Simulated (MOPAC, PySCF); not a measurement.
Constitutional and geometric isomers with formula CH3B3. Isolated molecules, 0 K electronic values unless said otherwise. One relaxed conformer stands for each flexible species; it need not be the lowest. Strings in code marks are SMILES.

Quantity: electronic energy of isomers of CH3B3 relative to `B1B2BC12`, in kcal/mol. Semi-empirical values (MOPAC) are differences of heats of formation.

Level 1: B3LYP/3-21G // PBE0-D3(BJ)/def2-TZVP (PySCF)
Level 2: PBE/6-31G* // PBE0-D3(BJ)/def2-TZVP (PySCF)
Level 3: HF/6-31G* // PBE0-D3(BJ)/def2-TZVP (PySCF)
Level 4: PM7 // PBE0-D3(BJ)/def2-TZVP (MOPAC)

```json
[
 {"species": "`BC1=BB1`", "level 1": "25.5", "level 2": "29.3", "level 3": "26.1", "level 4": "6.02"},
 {"species": "`B=C=BB`", "level 1": "-0.71", "level 2": "(withheld)", "level 3": "7.85", "level 4": "5.21"},
 {"species": "`B=BB=C`", "level 1": "39.2", "level 2": "(withheld)", "level 3": "(withheld)", "level 4": "(withheld)"},
 {"species": "`B1B2CB12`", "level 1": "42.3", "level 2": "38.7", "level 3": "52.8", "level 4": "6.61"},
 {"species": "`BB1B=C1`", "level 1": "37.6", "level 2": "42.3", "level 3": "39.2", "level 4": "(withheld)"},
 {"species": "`CB1B=B1`", "level 1": "58.8", "level 2": "(withheld)", "level 3": "79.9", "level 4": "4.81"}
]
```

Problem. Complete the blanks.

Solution. 
- `B=C=BB`, level 2: 19.1
- `B=BB=C`, level 2: 57.4
- `B=BB=C`, level 3: 57.3
- `B=BB=C`, level 4: 32.4
- `BB1B=C1`, level 4: 7.50
- `CB1B=B1`, level 2: 58.3
